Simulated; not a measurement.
The numbers below are computed, except where a source is named.
Species: Pu4+. Configuration: [Hg] 5f4 6p5 7p1 (not the ground configuration).

Code: a radial shooting solver on a logarithmic mesh with Libxc functionals. Model: scalar-relativistic Kohn-Sham, LDA (Slater exchange, Perdew-Wang correlation), spin-polarised, spherical densities, point nucleus; open shells are filled with parallel spins first (spin-orbit coupling, left out, can overturn this in heavy ions).

Energy parts (hartree):
| part | energy |
|---|---|
| total | -29552.3846 |
| kinetic | 35131.1101 |
| electron-nucleus | -75014.4961 |
| Hartree | 10805.6604 |
| exchange-correlation | -474.6590 |

Orbitals (lengths in bohr, moments of r in powers of bohr; r(max) is where P^2 peaks; r(90%) holds 90 % of the orbital's charge):
| orbital | occ. | eigenvalue (hartree) | <r> | r(90%) | r(max) |
|---|---|---|---|---|---|
| 1s up | 1 | -4497.037 | 0.01321 | 0.0245 | 0.007802 |
| 1s down | 1 | -4497.035 | 0.01321 | 0.0245 | 0.007802 |
| 2s up | 1 | -849.2884 | 0.05545 | 0.0867 | 0.04669 |
| 2s down | 1 | -849.2862 | 0.05545 | 0.0867 | 0.04669 |
| 2p up | 3 | -700.0993 | 0.05201 | 0.0851 | 0.04017 |
| 2p down | 3 | -700.0967 | 0.05201 | 0.0851 | 0.04017 |
| 3s up | 1 | -217.2707 | 0.1432 | 0.210 | 0.1324 |
| 3s down | 1 | -217.2524 | 0.1431 | 0.210 | 0.1324 |
| 3p up | 3 | -176.1110 | 0.1480 | 0.221 | 0.1358 |
| 3p down | 3 | -176.0920 | 0.1480 | 0.221 | 0.1358 |
| 3d up | 5 | -141.6961 | 0.1347 | 0.208 | 0.1110 |
| 3d down | 5 | -141.6805 | 0.1347 | 0.208 | 0.1110 |
| 4s up | 1 | -57.37469 | 0.3093 | 0.442 | 0.2943 |
| 4s down | 1 | -57.35987 | 0.3093 | 0.442 | 0.2944 |
| 4p up | 3 | -43.94799 | 0.3343 | 0.482 | 0.3159 |
| 4p down | 3 | -43.93396 | 0.3343 | 0.482 | 0.3159 |
| 4d up | 5 | -30.89327 | 0.3464 | 0.512 | 0.3187 |
| 4d down | 5 | -30.87795 | 0.3463 | 0.512 | 0.3187 |
| 4f up | 7 | -17.19782 | 0.3405 | 0.526 | 0.2752 |
| 4f down | 7 | -17.17733 | 0.3404 | 0.526 | 0.2752 |
| 5s up | 1 | -14.28855 | 0.6384 | 0.900 | 0.6077 |
| 5s down | 1 | -14.22620 | 0.6374 | 0.899 | 0.6071 |
| 5p up | 3 | -10.07788 | 0.7200 | 1.02 | 0.6768 |
| 5p down | 3 | -10.00008 | 0.7184 | 1.02 | 0.6758 |
| 5d up | 5 | -5.76743 | 0.8387 | 1.22 | 0.7620 |
| 5d down | 5 | -5.67336 | 0.8362 | 1.21 | 0.7601 |
| 5f up | 4 | -1.84132 | 1.200 | 1.86 | 0.9654 |
| 5f down | 0 | -1.73468 | 1.207 | 1.88 | 0.9610 |
| 6s up | 1 | -3.54987 | 1.364 | 1.92 | 1.271 |
| 6s down | 1 | -3.44007 | 1.369 | 1.93 | 1.271 |
| 6p up | 3 | -2.45837 | 1.631 | 2.31 | 1.497 |
| 6p down | 2 | -2.36334 | 1.644 | 2.34 | 1.504 |
| 7p up | 1 | -0.99114 | 3.419 | 4.75 | 3.283 |
| 7p down | 0 | -0.93899 | 3.479 | 4.86 | 3.322 |

The highest occupied level is 7p up at -26.970 eV. The configuration is held as typed, so some empty levels lie below it. Summed over all electrons, <r^2> = 55.84 bohr^2, which gives a Langevin (diamagnetic) susceptibility term of -44.2 x 10^-6 cm^3/mol. The density falls to 0.001 e/bohr^3 at r = 4.36 bohr. Spin moment in Bohr magnetons: 6.

The calculation behind this needed 0.47 s on one thread (processor not recorded).
